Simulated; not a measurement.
The fermium ion Fm20+, 80 electrons, occupied as [Hg]. Calculated with a radial shooting solver on a logarithmic mesh with Libxc functionals: scalar-relativistic Kohn-Sham, PBE, spin-polarised, spherical densities, finite nucleus; Fermi nuclear charge, rms radius 5.89 fm (estimated from 0.836 A^(1/3) + 0.57 fm).

Unscreened Slater integrals over Kohn-Sham orbitals (eV). They are taken over the spin-up orbitals. Empty in this configuration: 6p.

integral    value
F0(6s,6s)  23.909
F0(6s,5d)  27.380
G2(6s,5d)  4.7666
F0(6s,5p)  28.035
G1(6s,5p)  3.0030
F0(6s,6p)  22.515
G1(6s,6p)  14.316
F0(5d,5d)  35.386
F2(5d,5d)  18.837
F4(5d,5d)  12.991
F0(5d,5p)  37.117
F2(5d,5p)  19.632
G1(5d,5p)  24.675
G3(5d,5p)  15.700
F0(5d,6p)  25.183
F2(5d,6p)  9.9292
G1(5d,6p)  2.8113
G3(5d,6p)  2.8869
F0(5p,5p)  39.237
F2(5p,5p)  21.168
F0(5p,6p)  25.720
F2(5p,6p)  9.2490
G0(5p,6p)  1.7348
G2(5p,6p)  2.4296
F0(6p,6p)  21.434
F2(6p,6p)  11.714

Cost: the run behind this took 0.33 s (wall time) on one thread (processor not recorded).
